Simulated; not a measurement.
## One reagent, a row of partners

Four-centre ligand exchange: CH₄ meets different compounds of Si. Each row is one chosen step, not always the lowest open to these reactants.

Gas-phase electronic energies, without zero-point energy, by CCSD(T) at an estimated basis limit (MP2 extrapolated from triple and quadruple zeta, plus CCSD(T) − MP2 in triple zeta); the program, def2-TZVPP and QZVPP, frozen cores, on PBE0-D4/def2-TZVP structures. Extrapolation: Hartree–Fock as exp(−7.88 √X), correlation as X^−2.97. All energies, in kcal/mol, count from the separated reactants, without counterpoise correction; the start and end structures are the complexes reached by relaxing down from the saddle, and deeper ones may exist. Brackets give SMILES, or, where every atom is bracketed, only which atoms are joined. Steps whose reference was doubtful or whose search ended elsewhere are left out.

| reactants | products | broken | formed | start structure | saddle | end structure | saddle by PBE0-D4/TZ |
| --- | --- | --- | --- | --- | --- | --- | --- |
| SiNH₅O ([NH2][SiH2][OH]) + CH₄ | CH₆OSi ([CH3][SiH2][OH]) + NH₃ | C–H, N–Si | C–Si, H–N | -0.89 | 63.82 | 12.50 | 58.00 |
| SiHCl₃ ([Cl][SiH]([Cl])[Cl]) + CH₄ | CH₄Cl₂Si ([CH3][SiH]([Cl])[Cl]) + HCl | Cl–Si, C–H | Cl–H, C–Si | -1.23 | 66.58 | 19.43 | 60.96 |
| SiH₂Cl₂ ([Cl][SiH2][Cl]) + CH₄ | CH₅ClSi ([CH3][SiH2][Cl]) + HCl | Cl–Si, C–H | Cl–H, C–Si | -0.84 | 61.62 | 21.31 | 55.87 |
| SiNH₄Cl ([NH2][SiH2][Cl]) + CH₄ | CH₇NSi ([CH3][SiH2][NH2]) + HCl | Cl–Si, C–H | Cl–H, C–Si | -1.57 | ? | 25.26 | 54.17 |
| SiF₄ ([F][Si]([F])([F])[F]) + CH₄ | CH₃F₃Si ([CH3][Si]([F])([F])[F]) + HF | C–H, F–Si | C–Si, F–H | -0.63 | 70.57 | 27.64 | 63.68 |
| SiH₃F ([F][SiH3]) + CH₄ | CH₆Si ([CH3][SiH3]) + HF | C–H, F–Si | C–Si, F–H | -0.71 | 70.58 | 29.62 | 63.81 |

Task: Fit a straight line of the saddle against the PBE0-D4 saddle to the 5 complete rows, and use it to predict the missing value.

Result: Means: x̄ = 60.46, ȳ = 66.63. Σ(x − x̄)(y − ȳ) = 55.8 and Σ(x − x̄)² = 48.96, so the slope is 1.140 (correlation 1.00). For x = 54.17: y = 66.63 + 1.140 × (54.17 − (60.46)) = 59.46 kcal/mol. The calculation gives 59.15 kcal/mol, so the line misses by 0.31 kcal/mol (this x lies outside the fitted range).

Above its own start structure that saddle lies 60.72 kcal/mol.

Task: How do the PBE0-D4 saddles lie against the coupled-cluster estimate?

Result: All lower, by 4.98 to 6.89 kcal/mol.

No T1 diagnostic of these runs exceeds 0.012.

For scale, one of the runs: CCSD(T)/def2-TZVPP, 269 basis functions, launched by `dft run in.yaml --threads 8 --pin off --events-out ev --progress --plain --max-ram 19148MiB`. The run took 100 s on 8 CPU threads of an Arm Neoverse V2 (shared host), with 6.3 GiB of host memory at its peak.
